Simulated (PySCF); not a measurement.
CN, charge -1, singlet, at a GFN2-xTB geometry (a state made from the parent by changing its charge); CCSD/3-21G run with PySCF.

A correct input:

Input for PySCF:
```python
from pyscf import gto, scf, cc

mol = gto.M(
    atom='''
C    -0.000000   -0.000000   -0.646241
N     0.000000    0.000000    0.553921
''',
    basis='3-21g',
    charge=-1,
    spin=0,
    verbose=4,
)

mf = scf.RHF(mol)
mf.kernel()

mycc = cc.CCSD(mf)
mycc.kernel()
print('E(CCSD) = %.10f' % mycc.e_tot)
mf.analyze()
```

It converges to -91.94669 Eh.

Edit:
```diff
 mf = scf.RHF(mol)
-mf.kernel()
+mf.kernel
+print('E =', mf.e_tot)
 print('E(CCSD) = %.10f' % mycc.e_tot)
-mf.analyze()
```

Task: Predict the outcome of the edited job.

Result: mf.kernel was named but not called. The script prints E = 0, as no SCF has run by then; the correlated step runs the SCF itself and ends at -91.94669 Eh, so the printed SCF energy alone is wrong.

Edit:
```diff
 mf = scf.RHF(mol)
+mf.max_cycles = 200
+mf.conv_tol = 1e-2
 mf.kernel()
```

Task: What does the program do after this edit?

Result: mf.max_cycles is no attribute (max_cycle is), and conv_tol is loose. The run ends without an error and gives nearly the same energy, -14.6 µEh from the correct input's -91.94669 Eh.

Edit:
```diff
     atom='''
-C    -0.000000   -0.000000   -0.646241
-N     0.000000    0.000000    0.553921
+C    -0.00000000   -0.00000000   -1.22121795
+N     0.00000000    0.00000000    1.04675825
 ''',
```

Task: Predict the outcome of the edited job.

Result: Coordinates in bohr were typed where the program reads ångström. The run ends without an error, but with the wrong result: -91.61867 Eh against -91.94669 Eh for the correct input (205.8 kcal/mol). Signs: nuclear repulsion 9.80 Eh in place of 18.52 Eh.

Edit:
```diff
     atom='''
-C    -0.000000   -0.000000   -0.646241
-N     0.000000    0.000000    0.553921
+C    -0.00000000   -0.00000000   -0.64624071
+N     0,00000000    0.00000000    0.55392061
 ''',
```

Task: What does the program do after this edit?

Result: A coordinate of atom 2 has a decimal comma. The run ends without an error, but with the wrong result: -89.60333 Eh against -91.94669 Eh for the correct input (2.34 Eh). Signs: nuclear repulsion 34.39 Eh in place of 18.52 Eh.
